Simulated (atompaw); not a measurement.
## Tl PAW (atompaw): all-electron and pseudo phase curves

```
Element                 : Tl
Generator               : atompaw 4.2.0.5
Type                    : PAW
Functional              : PBE
Relativity              : non-relativistic
Frozen core             : [Xe] 4f14 5d10
Valence charge          : 3
Reference configuration : 6s2 6p1
Partial waves           : 6s (bound): rc 3.00 bohr; 6s channel at 0.65 Ry: rc 1.25 bohr; 6p (bound): rc 3.00 bohr; 6p channel at 0.8 Ry: rc 3.00 bohr; 6d channel at -0.17 Ry: rc 3.00 bohr
Local potential         : vpsmatchnc scheme with l = 3 at -0.5 Ry, radius 2.00 bohr
Core correction         : smooth core density matched at 2.80 bohr
Augmentation charge     : besselshape compensation charge, radius 2.45 bohr; PAW radius 3.00 bohr; waves and projectors: custom rrkj gramschmidtortho
```

The phase is arctan(r·u′/u) with u = r·R(r), unwrapped; energies in Ry, scanned from -3 to 5 Ry. A pole is an energy at which the radial function vanishes at the test radius. The pseudo phase is shifted by a multiple of π to meet the all-electron one at the reference energy, and phase errors are pseudo minus all-electron; the curves can meet again beyond the range given. Levels narrower than the energy grid can be missing from the lists of poles. Where the grid stepped over a known ghost or core level, its pole and its step of π were put in at the level’s energy.

Problem. For each channel, where are the poles, and over which energies does the pseudopotential scatter like the atom?

Solution.

```
channel  radius (bohr)  reference energy (Ry)  poles, all-electron  poles, pseudo  unbroken range about the reference energy with phases within 0.05 rad  phase error 1 Ry above the reference energy (rad)
      s           3.01                  -0.55                 0.54    -0.62, 0.54                                                            -0.6 to 2.8                                             +0.000
      p           3.01                  -0.19                 1.48           1.48                                                              below 3.6                                             +0.000
      d           3.01                  -0.17          -1.27, 3.43    -0.58, 2.02                                                            -0.5 to 0.5                                             -0.400
```

Note: ghost states, extra bound levels that the all-electron valence spectrum of the same l lacks: p at -98.5 eV, s at -8.5 eV, d at -7.8 eV. A true bound ghost makes a file unfit for plane-wave use.

Phases in the d channel:

| E (Ry) | all-electron | pseudo |
| --- | --- | --- |
| -3.00 | 1.373 | 1.394 |
| -2.76 | 1.364 | 1.388 |
| -2.52 | 1.351 | 1.381 |
| -2.28 | 1.336 | 1.373 |
| -2.04 | 1.314 | 1.365 |
| -1.80 | 1.275 | 1.355 |
| -1.56 | 1.156 | 1.343 |
| -1.32 | -1.419 | 1.329 |
| -1.08 | -1.738 | 1.311 |
| -0.84 | -1.802 | 1.286 |
| -0.60 | -1.845 | 1.152 |
| -0.36 | -1.889 | -1.887 |
| -0.12 | -1.941 | -1.941 |
| 0.12 | -2.010 | -2.013 |
| 0.36 | -2.113 | -2.134 |
| 0.60 | -2.282 | -2.384 |
| 0.84 | -2.589 | -3.010 |
| 1.08 | -3.137 | -3.923 |
| 1.32 | -3.750 | -4.363 |
| 1.56 | -4.132 | -4.550 |
| 1.80 | -4.337 | -4.651 |
| 2.04 | -4.457 | -4.717 |
| 2.28 | -4.535 | -4.766 |
| 2.52 | -4.590 | -4.808 |
| 2.76 | -4.631 | -4.846 |
| 3.00 | -4.665 | -4.884 |
| 3.24 | -4.692 | -4.925 |
| 3.48 | -4.717 | -4.973 |
| 3.72 | -4.740 | -5.033 |
| 3.96 | -4.761 | -5.113 |
| 4.20 | -4.783 | -5.229 |
| 4.44 | -4.805 | -5.415 |
| 4.68 | -4.830 | -5.734 |
| 4.92 | -4.858 | -6.243 |

The atompaw run behind this needed 0.86 s of wall time on one thread (processor not recorded).
